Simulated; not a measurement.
Md5+, 96 electrons, occupied as [Rn] 5f10 (the NIST ground configuration). All-electron calculation, Dirac Kohn-Sham, PBE, spin-unpolarised, spherical densities, finite nucleus; open shells are shared between the two j in proportion to 2j + 1; Fermi nuclear charge, rms radius 5.89 fm (estimated from 0.836 A^(1/3) + 0.57 fm). Program: a radial shooting solver on a logarithmic mesh with Libxc functionals.

Radial electron density D(r) = 4 pi r^2 rho(r):

| r (bohr) | D(r) (e/bohr) |
|---|---|
| 0.0004979 | 16.27 |
| 0.0006695 | 23.80 |
| 0.0009073 | 34.56 |
| 0.00122 | 48.72 |
| 0.001653 | 67.62 |
| 0.002223 | 90.16 |
| 0.003012 | 116.1 |
| 0.00405 | 140.9 |
| 0.005489 | 160.0 |
| 0.00738 | 166.6 |
| 0.01 | 159.2 |
| 0.01345 | 146.5 |
| 0.01822 | 146.6 |
| 0.0245 | 170.3 |
| 0.03321 | 197.7 |
| 0.04464 | 190.6 |
| 0.0605 | 164.4 |
| 0.08135 | 179.4 |
| 0.1102 | 196.7 |
| 0.1482 | 149.0 |
| 0.2009 | 134.3 |
| 0.2701 | 146.2 |
| 0.366 | 86.95 |
| 0.4921 | 54.27 |
| 0.667 | 49.06 |
| 0.8967 | 31.12 |
| 1.215 | 17.28 |
| 1.634 | 7.463 |
| 2.214 | 1.575 |
| 2.977 | 0.1360 |
| 4.035 | 0.002924 |

D(r) has 4 maxima, at r = 0.00732, 0.0366, 0.103, 0.249 bohr, and minima at 0.0158, 0.0645, 0.181 bohr, inside which lie 2.13, 10.79, 30.32 electrons.

The run behind this needed 0.29 s of wall time on one thread (processor not recorded).
